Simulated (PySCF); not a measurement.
Constitutional and geometric isomers with formula CH5BSi. Gas-phase values, no solvent. One relaxed conformer stands for each flexible species; it need not be the lowest. Strings in code marks are SMILES.

The T1 excitation (TDA) from two functionals at the same geometries (r2SCAN-D4/def2-TZVP), both in PySCF: PBE-D3(BJ)/def2-TZVP and r2SCAN-D4/def2-TZVP. Excitations are Tamm–Dancoff values on a coarser integration grid. The basis has no diffuse functions, so Rydberg states are missing or too high. All species were run as closed shells. For `[H]/B=[SiH]/C`, whose T1 is very low against its orbital gap, that state is unstable towards a spin-polarised one, so its excitation is only a rough guide.

```tsv
species	PBE-D3(BJ)/def2-TZVP (eV)
`B1C[SiH2]1`	2.94
`[H]/B=C\[SiH3]`	3.37
`[H]/B=[SiH]/C`	0.49
`B[SiH]=C`	1.55
`C=B[SiH3]`	2.41
`[SiH2]=BC`	1.31
```

Q: What does r2SCAN-D4/def2-TZVP give for each?

A: 
- `B1C[SiH2]1`: 2.98
- `[H]/B=C\[SiH3]`: 3.61
- `[H]/B=[SiH]/C`: 0.58
- `B[SiH]=C`: 1.47
- `C=B[SiH3]`: 2.59
- `[SiH2]=BC`: 1.43
Over these rows, `[H]/B=[SiH]/C` with its unstable closed shell included, PBE minus r2SCAN-D4: mean -0.10 eV, from -0.24 eV to +0.09 eV.
